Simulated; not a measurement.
Reactions of C₂H₈GaN, SMILES `C[CH2][GaH][NH2]`.

Computed with an electronic-structure code on PBE0-D4/def2-TZVP structures; ΔE is electronic, products minus reactants. CCSD(T)/CBS is the MP2 limit (def2-TZVPP, def2-QZVPP) plus CCSD(T) − MP2 in def2-TZVPP, frozen cores. This one scheme is used for every species, atoms too. Functionals use def2-TZVPP. B3LYP here is the variant with VWN-RPA as its local correlation; programs differ in this. No spin–orbit coupling; open shells (•) take unrestricted orbitals. Spin–orbit coupling would lower the free atoms: a little for C; clearly for Ga. def2 core potentials past Kr. For Ga, Se, Sn outer-core shells are correlated without core-valence functions, so the limit isn't a true one: a few kJ/mol of doubt a bond, and 10 to 20 or more in all where bonds break to atoms. Scalar relativity is left out up to krypton. Each species was taken in one conformer, which may not be the lowest.

```
                                                                             reaction  B3LYP-D4 (kJ/mol)  CCSD(T)/CBS(def2) (kJ/mol)
                                          `C[CH2][GaH][NH2]` → 2 C• + Ga• + 8 H• + N•               4139                        4155
`C[CH2][GaH][NH2]` + `C[NH][SnH]([F])[Cl]` → `CC[N](C)[SnH]([F])[Cl]` + `[NH2][GaH2]`                 35                          39
                                   `C[CH2][GaH][NH2]` + HCl → `C[CH2][GaH][Cl]` + NH₃                -86                         -80
 `C[CH2][GaH][NH2]` + `[F][Al]([Cl])[SeH]` → `C[Se][Al]([F])[Cl]` + `[CH3][GaH][NH2]`                 -6                          -3
                                 `C[CH2][GaH][NH2]` + H₂Se → `C[CH2][GaH][SeH]` + NH₃                -71                         -69
                                    `C[CH2][GaH][NH2]` + H₂ → `[CH3][GaH][NH2]` + CH₄                -84                         -80
                    `C[CH2][GaH][NH2]` + `[SH][SnH3]` → `CC[S][SnH3]` + `[NH2][GaH2]`                 30                          35
                               `C[CH2][GaH][NH2]` + H₂Se → `[NH2][GaH][SeH]` + ethane               -128                        -124
                                     `C[CH2][GaH][NH2]` + H₂ → `[NH2][GaH2]` + ethane                -43                         -34
                                         `C[CH2][GaH][NH2]` → `C[CH2][Ga][NH2]`• + H•                352                         369
```

Largest T1 diagnostic: 0.014, for `[NH2][GaH2]`.

Wall times of runs on species here (2 to 16 atoms): PBE0-D4/def2-TZVPP single point (19 runs), 0.05 to 8 s each on 2 to 4 threads, plus one NVIDIA H100 GPU for one of the runs; CCSD(T)/def2-QZVPP single point (7 runs), 0.15 s to 4.8 min each on 2 to 4 threads; CCSD(T)/def2-TZVPP single point (18 runs), 0.1 s to 4.4 min each on 2 to 4 threads, plus one NVIDIA H100 GPU for 2 of the runs; PBE0-D4/def2-TZVP vibrational analysis (16 runs), 0.15 s to 2.8 min each on 2 to 4 threads, plus one NVIDIA H100 GPU for one of the runs. They ran on various AMD EPYC and Arm Neoverse processors (where recorded). Some hosts and some GPUs were shared, and the program was a development build.
